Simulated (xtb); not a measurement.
BF$_{2}$ (SMILES F[B]F), doublet, geometry from GFN2-xTB, atoms displaced at random by about 0.06 Å a coordinate; GFN2-xTB run with xtb.

A correct input:

The xtb input:
```
$ xtb mol.xyz --gfn 2 --chrg 0 --uhf 1 --ohess --json

# file mol.xyz
3

F     -1.14127247    -0.16305321     0.05292165
B     -0.02764514     0.50859287    -0.05547451
F      1.18635908    -0.24673636    -0.04672139
```

It converges to -10.69490 Eh.

Edit:
```diff
-$ xtb mol.xyz --gfn 2 --chrg 0 --uhf 1 --ohess --json
+$ xtb mol.xyz --gfn 2 --chrg 0 --uhf 1 --ohess --gnf2 --json
```

**Question.** Predict the outcome of the edited job.

**Answer.** An option is misspelt. The program ignores the option; the run is otherwise unchanged.

Edit:
```diff
-$ xtb mol.xyz --gfn 2 --chrg 0 --uhf 1 --ohess --json
+$ xtb mol.xyz --gfn 3 --chrg 0 --uhf 1 --ohess --json
```

**Question.** What happens when this is run?

**Answer.** --gfn 3 names no method. The program accepts it and gives the same energy as the correct input, -10.69490 Eh, so here the slip does no harm.

Edit:
```diff
-$ xtb mol.xyz --gfn 2 --chrg 0 --uhf 1 --ohess --json
+$ xtb mol.xyz --gfn 2 --chrg 0 --uhf 1 --ohess --alpb chh2cl2 --json
```

**Question.** What happens when this is run?

**Answer.** The solvent name is misspelt. The program stops before any SCF cycle: `-1- solv_model_loadInternalParam: solvent: 'chh2cl2' is not parametrized`.
